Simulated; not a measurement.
One start relaxed at several levels (unnamed code in def2-TZVP with def2 ECPs; correlated levels with the program's default frozen cores; the program runs unrestricted): InF, multiplicity 3.

```xyz
2

In    -0.5567    -0.4241    -0.7167
F      0.5567     0.4241     0.7167
```
Charge 0, spin multiplicity 3.

CCSD(T) started from a stationary point reached with PBE0/def2-TZVP with def2 ECPs. Bonds are judged by distance (1.2 times the sum of covalent radii, 1.32 for bridging hydrogen, 1.5 where pieces are held stiffly; atoms across a flat four-ring of two O, N, S or halogen bridges, and doubly bridged s-block atoms, are not joined).

The multiplicity alone is fixed; the levels may sit in different spatial states.

| level | first stationary point | lowering from it (kcal/mol) | final structure | point group | F–In bonds (Å) | lowest mode (cm⁻¹) | rough cost (core-s, shared machine) |
|---|---|---|---|---|---|---|---|
| PBE | minimum | 0.0 | same bonds | C∞v | 1.995 | 492 | 30 |
| r2SCAN | minimum | 0.0 | same bonds | C∞v | 1.963 | 539 | 40 |
| B3LYP (VWN5) | minimum | 0.0 | same bonds | C∞v | 1.985 | 505 | 30 |
| PBE0 | minimum | 0.0 | same bonds | C∞v | 1.961 | 541 | 30 |
| CCSD(T) | minimum | 0.0 | same bonds | C∞v | 1.951 | 576 | 1000 (from a pre-relaxed start) |

Spin–orbit coupling is left out, which matters for heavy atoms.
PBE: At this level the state lies 89.0 kcal/mol above the end found at multiplicity 1.
PBE, r2SCAN, B3LYP (VWN5), PBE0: At the end point <S²> = 2.00.
r2SCAN: At this level the state lies 84.3 kcal/mol above the end found at multiplicity 1.
B3LYP (VWN5): At this level the state lies 91.1 kcal/mol above the end found at multiplicity 1.
PBE0: At this level the state lies 85.6 kcal/mol above the end found at multiplicity 1.
CCSD(T): At this level the state lies 87.2 kcal/mol above the end found at multiplicity 1.
CCSD(T): At the end point <S²> of the reference = 2.01.
CCSD(T): Frozen orbitals beyond the core potentials: 5.
